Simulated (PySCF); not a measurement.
C₄H₆, SMILES C1=CCC1.

Geometry: B3LYP-D3(BJ)/def2-SVP.

Two levels are set side by side: PBE/def2-TZVP (PySCF) and r2SCAN/def2-TZVP (PySCF). Same geometry, gas phase. Differences are taken from unrounded values.

```json
[
 {"quantity": "orbital gap (eV)", "r2SCAN": "5.82", "PBE": "5.40", "PBE minus r2SCAN": "-0.42"},
 {"quantity": "highest occupied level (eV)", "r2SCAN": "-6.20", "PBE": "-6.03", "PBE minus r2SCAN": "0.17"},
 {"quantity": "lowest empty level (eV)", "r2SCAN": "-0.38", "PBE": "-0.62", "PBE minus r2SCAN": "-0.25"},
 {"quantity": "dipole moment (D)", "r2SCAN": "0.18", "PBE": "0.18", "PBE minus r2SCAN": "0.00"},
 {"quantity": "mean polarisability (bohr³)", "r2SCAN": "45.8", "PBE": "46.4", "PBE minus r2SCAN": "0.6"}
]
```

Rough cost on one machine, each run with all the roots and properties that it gave: r2SCAN against PBE about 4 times.
